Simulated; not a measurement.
Question: Coulomb parameter of the 4d shell of the rhodium ion Rh2+ in the model configuration [Kr] 4d5.5 5s1.5, as a second difference U = [E(n + 0.5) + E(n - 0.5) - 2 E(n)] / (0.5)^2 with all orbitals relaxed. "Bare": the charge of the atom changes with n. "Screened": the 5s shell takes up the change at fixed total charge, which measures U(4d,4d) + U(5s,5s) - 2 U(4d,5s). Method: Dirac Kohn-Sham, BLYP, spin-unpolarised, spherical densities, finite nucleus; open shells are shared between the two j in proportion to 2j + 1; Fermi nuclear charge, rms radius 4.4945 fm; computed with a radial shooting solver on a logarithmic mesh with Libxc functionals. Estimate both.

Answer: U(bare) = 13.648 eV, U(screened by 5s) = 2.219 eV.

Cost: 5 timed runs behind this took 0.11 s of wall time each, on one thread (processor not recorded).
